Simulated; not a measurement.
Total energies of Mo2(O2CH)4 (C4H4Mo2O8) from the program at PBE0-D4/def2-SVP, gas phase (1 Eh = 27.2114 eV = 2625.5 kJ/mol). The reference geometry is relaxed at PBE-D4/def2-SVP.

```xyz
18

Mo    0.666    0.507    0.636
Mo   -0.667   -0.506   -0.635
O    -0.011    2.374   -0.023
C    -0.934    2.369   -0.907
H    -1.317    3.344   -1.283
O    -1.436    1.292   -1.380
O    -0.734    0.549    2.190
C    -1.869    0.011    1.954
H    -2.638    0.015    2.757
O    -2.159   -0.533    0.833
O     1.435   -1.291    1.380
C     0.935   -2.368    0.906
H     1.321   -3.343    1.278
O     0.011   -2.373    0.023
O     2.158    0.533   -0.832
C     1.868   -0.011   -1.952
H     2.638   -0.017   -2.756
O     0.733   -0.549   -2.189
```

```tsv
state	geometry	energy (Eh)
charge 0 singlet	reference	-891.97678
charge 1 doublet	reference	-891.70988
charge -1 doublet	reference	-891.98505
free Mo atom (septet)	–	-68.08226
free O atom (triplet)	–	-74.92490
free C atom (triplet)	–	-37.76066
free H atom (doublet)	–	-0.50029
```

In the def2 sets Mo takes a core potential; there is no spin–orbit coupling.

(1) Work out the vertical ionisation energy to the doublet.

(2) Work out the vertical electron affinity, to the doublet.

(3) Give the fundamental gap IE − EA, the Mulliken electronegativity (IE + EA)/2 and the hardness (IE − EA)/2.

(4) What is the binding energy per atom against free atoms?

(1) E(charge 1 doublet) − E(charge 0 singlet) = -891.70988 − (-891.97678) = 0.26690 Eh = 7.26 eV. For comparison, −ε of the highest occupied level is 5.60 eV at this level, 1.66 eV less.

(2) E(charge 0 singlet) − E(charge -1 doublet) = -891.97678 − (-891.98505) = 0.00827 Eh = 0.23 eV. The basis lacks diffuse functions, which makes affinities too small.

(3) From the values in Eh: IE − EA = 0.26690 − 0.00827 = 0.25863 Eh = 7.04 eV; (IE + EA)/2 = 3.74 eV; (IE − EA)/2 = 3.52 eV. The HOMO–LUMO gap of the same run is 3.82 eV, 3.22 eV smaller than the fundamental gap.

(4) Atoms: 2 × (-68.08226) + 8 × (-74.92490) + 4 × (-37.76066) + 4 × (-0.50029) = -888.60752 Eh. Binding: -888.60752 − (-891.97678) = 3.36926 Eh = 91.68 eV, or 5.09 eV for each of 18 atoms (no zero-point energy, no counterpoise term).

The restricted singlet is unstable towards broken spin symmetry in Hartree–Fock (as tested in another run); at PBE0-D4/def2-SVP this wasn't settled. At PBE0-D4/def2-SVP the highest occupied level of the charge -1 doublet lies above zero (up to 1.37 eV). By energy differences its removal costs 0.23 eV (vertical, to the charge 0 singlet, at PBE0-D4/def2-SVP); self-interaction error and the lack of diffuse functions both raise the level.

Timing: 3 timed runs behind this (PBE0-D4/def2-SVP single point; inputs of 18 atoms) took 15 to 34 s of wall time each, on 4 threads of Arm Neoverse V1. Launch command: `dft run in.yaml --threads 4 --pin off --events-out ev --progress --plain --max-ram 6963MiB`. The hosts were shared, so the times are rough. The program was a development build.
